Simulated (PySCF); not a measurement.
InO (SMILES [O]=[In]), doublet, geometry from GFN2-xTB (such geometries of metal compounds can be far from the true shape) (all electrons, no relativity).

Here is a job for PySCF.
```python
from pyscf import gto, scf, mcscf
import numpy

mol = gto.Mole()
mol.atom = '''
    In   -0.00000000   -0.00000000   -0.25925626
    O     0.00000000    0.00000000    1.58794457
'''
mol.basis = 'sto-3g'
mol.spin = 1
mol.verbose = 4
mol.build()

mf = scf.ROHF(mol)
mf.kernel()
mc = mcscf.CASSCF(mf, 6, 5)
mc.kernel()
occ = numpy.linalg.eigvalsh(mc.fcisolver.make_rdm1(mc.ci, mc.ncas, mc.nelecas))[::-1]
ss = mc.fcisolver.spin_square(mc.ci, mc.ncas, mc.nelecas)[0]
print('natural occupations', occ.round(4), ' <S^2>', round(ss, 4))
```

Task: What does this run give for the natural occupations of the active orbitals, SCF-reference Mulliken (on the basis functions themselves) charges in atom order?

Result: 
```
Property                                                                                                       Value
--------------------------------------------------------------------------------  ----------------------------------
natural occupations of the active orbitals                                        1.88, 1.86, 1.05, 0.15, 0.03, 0.02
SCF-reference Mulliken (on the basis functions themselves) charges in atom order                  In1 0.43, O2 -0.43
```

These values belong to the state on which the SCF converged, which isn't shown to be the lowest. The starting active space of 5 electrons in 6 orbitals cuts through a degenerate pair of occupied π orbitals: one is active, the other is left in the core. This breaks the molecule's axial symmetry, so the natural occupations belong to this unbalanced choice and aren't a sound measure of the bonding in InO.
